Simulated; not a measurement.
Species: CH$_{8}$Si$_{3}$, SMILES `C[SiH]1[SiH2][SiH2]1` (charge 0, multiplicity 1).

### Question
Give a relaxed geometry from PBE0-D3(BJ)/def2-TZVP.

### Answer
the end point of this relaxation (outside a Z-matrix the atoms follow the SMILES, hydrogens last).
Bonded distances (Å): C1–Si2 1.874, C1–H5 1.091, C1–H6 1.092, C1–H7 1.092, Si2–Si3 2.328, Si2–Si4 2.328, Si2–H8 1.487, Si3–Si4 2.335, Si3–H9 1.484, Si3–H10 1.486, Si4–H11 1.486, Si4–H12 1.484. Angles (°): Si2–C1–H5 110.2, Si2–C1–H6 110.5, Si2–C1–H7 110.5, H5–C1–H6 108.4, H5–C1–H7 108.4, H6–C1–H7 108.8, C1–Si2–Si3 122.5, C1–Si2–Si4 122.5, C1–Si2–H8 114.1, Si3–Si2–Si4 60.2, Si3–Si2–H8 113.5, Si4–Si2–H8 113.5, Si2–Si3–Si4 59.9, Si2–Si3–H9 120.2, Si2–Si3–H10 118.3, Si4–Si3–H9 121.0, Si4–Si3–H10 115.5, H9–Si3–H10 112.6, Si2–Si4–Si3 59.9, Si2–Si4–H11 118.3, Si2–Si4–H12 120.2, Si3–Si4–H11 115.5, Si3–Si4–H12 121.0, H11–Si4–H12 112.6.
